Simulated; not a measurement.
CuI, triplet, at a GFN2-xTB geometry (such geometries of metal compounds can be far from the true shape) (an excited state: the ground state of CuI is a closed-shell singlet) (core potentials on I).

The program was given this input:
Input:
```yaml
crystal:
  periodic: [false, false, false]
  atoms:
    - {symbol: Cu, position_ang: [-0.00000000, -0.00000000, -1.62833231]}
    - {symbol: I, position_ang: [0.00000000, 0.00000000, 0.89097428]}
basis:
  gaussian:
    orbitals: def2-SV_P_.json
hamiltonian:
  xc: r2scan
magnetization: {spin_polarized: true, initial_magnetization: 2}
```
The basis file holds def2-SV(P) in the JSON format of the Basis Set Exchange.

Estimate the number of basis functions that R2SCAN/def2-SV(P) returns for this input.

50

Estimate the total energy that R2SCAN/def2-SV(P) returns for this input.

-1938.0451 Eh

Give the <S^2> at the level R2SCAN/def2-SV(P).

2.004

Roughly what does it cost on one core?

around 18 core-seconds (rough).
